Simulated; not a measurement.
Basis-set extrapolation for `CCOB(F)Cl` (PBE0-D4/def2-TZVP geometry, frozen core). Multiplicity 1, RHF reference.

```json
{"": "HF", "def2-TZVPP": "-737.425398", "def2-QZVPP": "-737.450913"}
{"": "MP2 correlation", "def2-TZVPP": "-1.111132", "def2-QZVPP": "-1.202198"}
{"": "CCSD(T) correlation", "def2-TZVPP": "-1.195759", "def2-QZVPP": "not run"}
```

Energies in hartree. Use E(X) = E(∞) + A·exp(−7.88·√X) for Hartree–Fock and E(X) = E(∞) + B·X^(−2.97) for correlation, with X = 3 and 4, and add CCSD(T) minus MP2 of the smaller set to the MP2 limit.

Task: What is the CCSD(T) energy at the basis-set limit?

Result: HF limit: -737.450913 + (-0.025515) × 0.13774 = -737.45443. MP2 limit: -1.202198 + (-0.091066) × 0.74074 = -1.26965. Higher-order term: -1.195759 − (-1.111132) = -0.08463. Total: -738.80871 hartree, 5.10 eV below CCSD(T)/def2-TZVPP.

Wall times of runs on this molecule (11 atoms): PBE0-D4/def2-TZVPP single point, 2.8 s; CCSD(T)/def2-TZVPP single point, 3.5 min. They ran on 4 threads of AMD EPYC 7B13. The hosts were shared with other jobs. The program was a development build.
